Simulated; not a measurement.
Vertical singlet–triplet gap (eV) of eight silicon and germanium compounds: PBE beside PBE0, computed with an electronic-structure code for isolated molecules in the bases named; differences from unrounded values. The eight are the first of their class met in an unordered collection, after screening for sound electronic states; none was chosen by its value. Functionals give these values as differences of separate SCF runs (ΔSCF), EOM-CCSD as a root; each molecule has one DFT geometry for both levels.

```tsv
molecule	basis	PBE0
1,2,2-trisilylethylsilane (C2H14Si4), SMILES [SiH3]C([SiH3])C([SiH3])[SiH3]	def2-SVPD	6.52
C2H6N2Si2, SMILES [SiH2]1[SiH2]C=NC=N1	def2-SVPD	2.31
C2H7NSi2, SMILES C[Si@@H]1N=C[SiH2]1	def2-SVPD	2.83
C2H9ClSi3, SMILES [SiH2]1[Si@H](CC1)[SiH2]Cl	def2-SVPD	4.87
C2H10FNSi2, SMILES CC[SiH2][Si@@H](N)F	def2-SVPD	5.82
C3H12OSi2, SMILES O[SiH2]C[SiH](C)C	def2-SVPD	6.59
C2H10OSi3, SMILES O[C@H]1[SiH2][Si@@H]([SiH3])C1	def2-SVPD	4.92
C3H7NSi, SMILES NC=C=C[SiH3]	def2-SVPD	3.60
```

Q: Estimate the PBE values and say how PBE differs from PBE0 over the set. (An estimate is asked for; the answer gives what the named calculation found.)

A: 
```csv
molecule,PBE,difference
"1,2,2-trisilylethylsilane (C2H14Si4), SMILES [SiH3]C([SiH3])C([SiH3])[SiH3]",5.93,-0.59
"C2H6N2Si2, SMILES [SiH2]1[SiH2]C=NC=N1",2.04,-0.27
"C2H7NSi2, SMILES C[Si@@H]1N=C[SiH2]1",2.83,0.00
"C2H9ClSi3, SMILES [SiH2]1[Si@H](CC1)[SiH2]Cl",4.53,-0.34
"C2H10FNSi2, SMILES CC[SiH2][Si@@H](N)F",5.47,-0.35
"C3H12OSi2, SMILES O[SiH2]C[SiH](C)C",6.00,-0.59
"C2H10OSi3, SMILES O[C@H]1[SiH2][Si@@H]([SiH3])C1",4.63,-0.30
"C3H7NSi, SMILES NC=C=C[SiH3]",3.47,-0.13
```
PBE lies below PBE0 in 7 and above it in 0 of the eight; the mean signed difference is -0.32 and the largest -0.59 eV.
